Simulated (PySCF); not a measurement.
# Checking a proposed structure

A compound C5H5FO gives the data below (simulated from a calculation) and was assigned the structure `C=CC(=O)/C=C\F`.

$^{13}$C{$^{1}$H} NMR (computed): δ 162.3 (C, d, J = 403.2 Hz), 145.8 (CH2), 139.2 (CH, d, J = 4.4 Hz), 138.3 (C, d, J = 48.6 Hz), 131.7 (CH2).

$^{1}$H NMR (400 MHz, computed): δ 7.20 (dd, J = 18.9, 1.7 Hz, 1H), 6.98 (dd, J = 2.2, 1.6 Hz, 1H), 6.56 (ddd, J = 18.9, 13.2, 12.0 Hz, 1H), 6.40 (d, J = 1.1 Hz, 1H), 5.91 (ddt, J = 13.2, 2.0, 1.4 Hz, 1H).

Level of theory: coordinates at the GFN2-xTB level, J: B3LYP/pcJ-1 (spin–dipole term only in couplings to heteroatoms), GIAO PBE0/pcSseg-1 shieldings, in PySCF (a single conformation, relativity neglected, in vacuum).

Scale: TMS for $^{1}$H, $^{13}$C (reference shieldings calculated alike).

Q: Compare with the shifts computed for the proposed structure, pairing carbons in order of shift.

A: Structure with atom numbers: `[CH2:1]=[CH:2][C:3](=[O:4])/[CH:5]=[CH:6]\[F:7]`; H(Xn) means a hydrogen on atom n.

```
atom  computed for proposal  given list  difference
  C3                  188.4       162.3       +26.1
  C6                  165.7       145.8       +19.9
  C1                  141.1       139.2        +1.9
  C2                  140.5       138.3        +2.2
  C5                  121.4       131.7       -10.3
```

The rms difference is 15.4 ppm and the largest +26.1 ppm at C3 (ketone carbonyl carbon). The carbon types in order of shift don't match either: C, CH, CH2, CH, CH for the proposal against C, CH2, CH, C, CH2 in the data. The proposal doesn't fit.

Q: Which isomer fits?

A: SMILES C=CC(=C)C(=O)F.

Carbon types of the structure: 2 × C, 1 × CH, 2 × CH2, which accounts for all hydrogens. δC 145.8: β carbon of a C=C–C=O unit; conjugation with the carbonyl draws π density from the β position. δC 139.2: alkene CH; an sp2 carbon of a C=C bond. δC 138.3: α carbon of a C=C–C=O unit; as expected for a trigonal carbon in a double bond. δC 131.7: terminal =CH2 carbon; the olefinic region. The protons at 7.20 and 6.56 share a coupling of 18.9 Hz (vicinal, trans across C=C). The protons at 5.91 and 6.56 share a coupling of 13.2 Hz (vicinal, cis across C=C).

Other isomers checked: C=C/C(C=O)=C/F (rms 20.2 ppm); O=CC#CCCF (rms 61.3 ppm).

This is the structure that produced the data.

C–F couplings over four or more bonds (about 3 Hz to the para carbon of a fluoroarene) are left out. Common functionals overestimate the size of one-bond C–F couplings by tens of Hz; these are unscaled. Splittings below 1 Hz are ignored in the labels, and close J values are merged. Unscaled 3J(H,H) at this level run about 10 % above measured values. Shifts are as computed. Against solution values, carbons near 30 ppm lie about +3 ppm off and those near 130 ppm about +5 ppm. Of 1211 compounds with measured shifts, 218 miss one by over three times the rms of a fit or turn the order of signals round; such compounds aren't used in these exercises.

Wall-clock times with 12 atoms in the input: PBE0/pcSseg-1 NMR shielding (4 runs), 13 to 39 s each; B3LYP/pcJ-1 indirect spin-spin coupling, 81 s. They ran on one thread of Arm Neoverse V2 (where recorded). Each time covers all that its run computed. Some hosts were shared with other jobs.
